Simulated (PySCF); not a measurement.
Two species compared at the same levels of theory.

First species: C6H15O2P.
SMILES: `CC(C)(C)[P@@](C)(=O)CO`

Second species: C₅H₁₃PS.
Geometry (GFN2-xTB, Å), atoms numbered from 1 in this order:
```xyz
20
C5H13PS angstrom
C      2.9655    0.0447   -0.1085
C      1.5639    0.4537    0.3249
C      0.5075   -0.5032   -0.2139
P     -1.1543   -0.1203    0.5004
C     -1.6711    1.4483   -0.3084
C     -2.2475   -1.3835   -0.2687
S     -1.2244   -0.0713    2.4380
H      3.0459    0.0408   -1.1940
H      3.7014    0.7393    0.2883
H      3.2029   -0.9519    0.2573
H      1.5016    0.4616    1.4163
H      1.3545    1.4671   -0.0269
H      0.7442   -1.5280    0.0902
H      0.4554   -0.4665   -1.3047
H     -1.5361    1.4091   -1.3868
H     -2.7203    1.6187   -0.0695
H     -1.0856    2.2632    0.1143
H     -1.9562   -2.3639    0.1058
H     -3.2708   -1.1826    0.0460
H     -2.1816   -1.3646   -1.3541
```

Levels: PBE0/pcSseg-1 for dipole moment, HOMO energy, LUMO energy and HOMO–LUMO gap; GFN2-xTB for rotational constant A and rotational constant C. Geometries: GFN2-xTB. Each structure is a single optimised conformer of the isolated species, non-relativistic unless stated; the electronic structure was computed with PySCF and density fitting.

Dipoles, sizes and rotational constants follow the conformer. The torsions of the flexible species, by atom-mapped SMILES:
- `[CH3:1][C:2]([CH3:3])([CH3:4])[P@@:5]([CH3:6])(=[O:7])[CH2:8][OH:9]`: C1–C2–P5–C6 -176°, C2–P5–C8–O9 -173°, H–O9–C8–P5 46°
- `[CH3:1][CH2:2][CH2:3][P:4]([CH3:5])([CH3:6])=[S:7]`: C1–C2–C3–P4 173°, C2–C3–P4–C5 72°

Q: Which has the higher rotational constant C?

A: The first: 0.978 GHz against 0.962 GHz, a difference of 0.016 GHz.

Q: Which has the higher HOMO–LUMO gap?

A: The first: 8.28 eV against 7.20 eV, a difference of 1.08 eV.

Q: Which of the two has the higher dipole moment, and by how much?

A: The second: 4.70 D against 3.80 D, a difference of 0.90 D.

Q: Which has the higher rotational constant A?

A: The second: 2.276 GHz against 1.966 GHz, a difference of 0.310 GHz.

Q: Which of the two has the higher HOMO energy, and by how much?

A: The second: -6.30 eV against -7.33 eV, a difference of 1.03 eV.

On the first: The dipole equals about 12.7 × 10⁻³⁰ C·m (1 D = 3.33564 × 10⁻³⁰ C·m).

On the second: The dipole matches unit charges of opposite sign 0.98 Å apart (1 e·Å = 4.8032 D). A dipole of 4.70 D is allowed in C1, and pure rotational transitions are dipole-allowed.

Time and hardware: of two timed runs behind this (PBE0/pcSseg-1 NMR shielding; inputs of 20 to 24 atoms), the shorter needed 37 s of wall time and the longer 46 s, on one thread of Arm Neoverse V1 or Intel Xeon 6975P-C. The hosts were shared with other jobs, which can slow a run.
